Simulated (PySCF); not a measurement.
[Pr(OCH3)2]+ at several levels of theory

Computed with PySCF 2.14.0 (density fitting, no spin-orbit coupling) at the geometry relaxed with PBE0:

```xyz
11
[Pr(OCH3)2]+ (singlet in the valence; each metal's 4f electrons, 2 of them, lie in its core potential, out of spins and levels)
Pr    0.0000    0.0000   -1.0542
O     1.6479    0.0000    0.1441
C     2.6063    0.0000    1.1714
H     3.6215    0.0000    0.7437
H     2.4920    0.8937    1.8052
H     2.4920   -0.8937    1.8052
O    -1.6479    0.0000    0.1441
C    -2.6063    0.0000    1.1714
H    -3.6215    0.0000    0.7437
H    -2.4920   -0.8937    1.8052
H    -2.4920    0.8937    1.8052
```

```
level                                                              basis    state  HOMO (eV)  gap (eV)  charge on Pr1 (e)  population of f-type functions on Pr1 (polarisation alone where 4f lies in the core)  dipole about the centre of mass (D)  largest force component (eV/Å)
 PBE0      Pr lcecp-1-SVP with ECP48, O def2-SVP, C def2-SVP, H def2-SVP  singlet     -11.86      5.56               1.45                                                                                  0.10                                 3.47                            0.01
  PBE                                                           the same  singlet     -10.43      3.44               1.28                                                                                  0.10                                 2.89                            0.49
 PBE0  Pr lcecp-1-TZVP with ECP48, O def2-TZVP, C def2-TZVP, H def2-TZVP  singlet     -11.88      5.59               1.66                                                                                  0.12                                 3.68                            0.35
```

In the lcecp rows the 4f levels are missing from HOMO and gap, and the state counts the valence alone.

Charges are Mulliken's, which hang on the basis. The relaxation used the grid (50, 194), these runs (75, 302) or, all-electron (x2c bases, spin-free X2C Hamiltonian), (99, 590).

Q: What does TPSS with Pr lcecp-1-SVP with ECP48, O def2-SVP, C def2-SVP, H def2-SVP give here?

A: state singlet, HOMO (eV) -10.51, gap (eV) 3.75, charge on Pr1 (e) 1.35, population of f-type functions on Pr1 (polarisation alone where 4f lies in the core) 0.10, dipole about the centre of mass (D) 3.10, largest force component (eV/Å) 0.60. Time: 14 s on 2 threads of Arm Neoverse V1, with other jobs on the host, from an already converged density.

In the first row's basis the gap widens with exact exchange: 3.4 to 3.7 eV for PBE, TPSS (none); 5.6 eV for PBE0 (a fixed share).

A frequency check found unstable modes (2, the lowest at -32 cm⁻¹), so the relaxed geometry is a saddle point, or these are noise. An lcecp potential fixes the number of 4f electrons, so in runs with it no electron can move into or out of that shell.
